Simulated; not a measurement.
A set of 12 reactions (hydrogenolysis), with CCSD(T)/CBS values in kJ/mol:

| reaction | ΔE |
| --- | --- |
| `C=C1[SiH2]C1O` + H₂ → `C=C1C[SiH2]1` + H₂O | -188.3 |
| `C[SiH](O)O[Si](C)(O)O` + H₂ → `C[SiH](O)O` + `C[SiH](O)O` | 119.2 |
| `N/C=C(\N)C=O` + H₂ → `N/C=C\N` + `C=O` | 7.4 |
| `CO[Si]OC` + H₂ → `CO[SiH]` + CH₃OH | 129.4 |
| `[NH2][In]([OH])[SH]` + H₂ → `[OH][InH][SH]` + NH₃ | -13.6 |
| `C=C[SiH](Cl)Br` + H₂ → `Cl[SiH2]Br` + `C=C` | -6.3 |
| `CBC(F)Cl` + H₂ → `CBCF` + HCl | -65.9 |
| `N=C[SiH2]O` + H₂ → `C=N` + `O[SiH3]` | -15.9 |
| `C[O][GeH2][AlH2]` + H₂ → `[AlH2][GeH3]` + CH₃OH | -5.4 |
| `[CH3][GeH2][C](=O)O` + H₂ → `[CH3][GeH2][CH]=O` + H₂O | 16.5 |
| `C[C](=O)[GaH2]` + H₂ → `O=[CH][GaH2]` + CH₄ | -25.8 |
| `S[SiH2][TeH]` + H₂ → `[SiH3][TeH]` + H₂S | 40.2 |

Program: an electronic-structure code. Geometries: PBE0-D4/def2-TZVP. ΔE: electronic, gas phase. CCSD(T)/CBS is the MP2 limit (def2-TZVPP, def2-QZVPP) plus CCSD(T) − MP2 in def2-TZVPP, frozen cores. This one scheme is used for every species. Double bonds are as drawn, so ΔE can hold a change between cis and trans. DFT in def2-TZVPP. B3LYP here is the variant with VWN-RPA as its local correlation; programs differ in this. Elements past krypton have def2 core potentials. For Br, Ga, Ge, In, Te outer-core shells are correlated without core-valence functions, which leaves a few kJ/mol of doubt a bond. Scalar relativity is left out up to krypton. One conformer a species, not always the lowest. Close contacts that the SMILES don't draw, and that count in the energies: Cl···B 2.39 Å in `CBC(F)Cl`.

(1) Give the mean, mean absolute and largest difference (level minus CCSD(T)/CBS, kJ/mol) for: PBE-D4, r2SCAN-D4, PBE0-D4, B3LYP-D4, ωB97X-V, ωB97M-V, r2SCAN, B3LYP, HF/def2-TZVPP, MP2/def2-TZVPP, CCSD/def2-TZVPP, CCSD(T)/def2-TZVPP, MP2/def2-QZVPP, SCS-MP2/def2-QZVPP. (Estimate.)

The largest T1 diagnostic in the set is 0.023, for `C=C1[SiH2]C1O` (customary mark 0.02).

CCSD(T)/CBS is a level of theory with its own doubt, and the functionals carry their triple-zeta basis error, so these figures describe this set and don't rank the functionals.

Answers

(1) The program gave:
```csv
level,mean,mean absolute,largest
PBE-D4,8.9,11.9,45.2
r2SCAN-D4,8.8,9.9,27.3
PBE0-D4,1.5,6.3,18.8
B3LYP-D4,4.2,6.4,24.5
ωB97X-V,-2.0,5.8,-19.6
ωB97M-V,0.1,4.1,10.8
r2SCAN,7.0,8.6,25.8
B3LYP,-6.0,10.4,-15.8
HF/def2-TZVPP,-24.2,24.2,-61.3
MP2/def2-TZVPP,4.6,5.1,10.0
CCSD/def2-TZVPP,-8.2,8.2,-16.3
CCSD(T)/def2-TZVPP,-1.2,3.0,-6.9
MP2/def2-QZVPP,5.2,6.4,9.9
SCS-MP2/def2-QZVPP,-1.1,3.0,-12.7
```

Wall times of runs on species here (2 to 18 atoms): PBE-D4/def2-TZVPP single point (34 runs), 0.1 to 3.3 s each on 2 to 4 threads, plus one NVIDIA H100 GPU for one of the runs; B97M-V/def2-TZVPP single point (27 runs), 0.15 to 13 s each on 2 to 4 threads, plus one NVIDIA H100 GPU for one of the runs; CCSD(T)/def2-QZVPP single point (11 runs), 0.15 to 87 s each on 2 threads, plus one NVIDIA H100 GPU for 2 of the runs; PBE0-D4/def2-TZVP vibrational analysis (26 runs), 0.15 s to 2.6 min each on 2 to 4 threads. They ran on various AMD EPYC, Arm Neoverse and Intel Xeon processors (where recorded). Some hosts and some GPUs were shared with other jobs. The program was a development build.
